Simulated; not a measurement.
Values are calculated unless marked as measured or tabulated.
Pa, 91 electrons, occupied as [Rn] 5f2 6d1 7s2. Code: a radial shooting solver on a logarithmic mesh with Libxc functionals. Model: Dirac Kohn-Sham, PBEsol, spin-unpolarised, spherical densities, finite nucleus; open shells are shared between the two j in proportion to 2j + 1; Fermi nuclear charge, rms radius 5.6995 fm.

Radial electron density D(r) = 4 pi r^2 rho(r):

```
   r/bohr * D(r) (the largest magnitude, 172, reaches the edge; | marks zero)
0.0005508 |  *
0.0007585 |    *
 0.001045 |      *
 0.001438 |          *
 0.001981 |               *
 0.002728 |                      *
 0.003757 |                             *
 0.005173 |                                     *
 0.007124 |                                           *
 0.009811 |                                            *
  0.01351 |                                         *
  0.01861 |                                      *
  0.02562 |                                           *
  0.03529 |                                                     *
   0.0486 |                                                      *
  0.06692 |                                              *
   0.0929 |                                                *
   0.1279 |                                                     *
   0.1762 |                                     *
   0.2426 |                                  *
   0.3341 |                                    *
   0.4601 |                   *
   0.6337 |           *
   0.8727 |        *
    1.202 |    *
    1.655 |  *
    2.279 |*
    3.139 |*
    4.322 *
    5.952 *
    8.197 *
    11.29 *
```

D(r) has 4 maxima, at r = 0.00898, 0.0428, 0.119, 0.296 bohr, and minima at 0.0183, 0.0755, 0.212 bohr, inside which lie 2.06, 10.91, 30.10 electrons.

Time and hardware: the run behind this needed 0.23 s of wall time on one thread (processor not recorded).
